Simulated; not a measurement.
The structure below was handed to an optimiser as a first guess. Li(OH), multiplicity 3.

```xyz
3

Li    -0.8506    -0.7320    -0.6960
O      0.1297     0.1054     0.0845
H      0.7209     0.6266     0.6116
```
Charge 0, spin multiplicity 3.

Method: r2SCAN/def2-TZVP, unrestricted.

After 10 energy evaluations the energy has fallen by 19.4 kcal/mol and the intended bonds are there. The end point (Cs): minimum.

Final geometry:
Bond lengths (Å): Li1–O2 2.023, O2–H3 0.988; angles (°): Li1–O2–H3 110.4.

At this level the state lies 91.9 kcal/mol above the end found at multiplicity 1. At the end point <S²> = 2.00. Bonds are judged by distance (1.2 times the sum of covalent radii, 1.32 for bridging hydrogen, 1.5 where pieces are held stiffly; atoms across a flat four-ring of two O, N, S or halogen bridges, and doubly bridged s-block atoms, are not joined).
